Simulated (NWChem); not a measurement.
|  | SMILES | formula | geometry optimised at |
|---|---|---|---|
| A | [Cl][SnH3] | SnH3Cl | PBE0/def2-SVP |
| B | [F][In]([F])[OH] | InHOF2 | PBE0/def2-SVP |
| C | [OH][Sb]([F])[F] | SbHOF2 | PBE0/def2-SVP |
| D | [SnH3][I] | SnH3I | PBE0/def2-SVP |

Question: Rank by lowest singlet excitation energy, lowest first, as NWChem gives it at CAM-B3LYP/def2-SVPD, TDA; def2 core potentials past Kr. Flexible species stand in one conformer each, which need not be the lowest.

Answer: D (4.81 eV), B (5.17 eV), A (6.28 eV), C (6.95 eV)
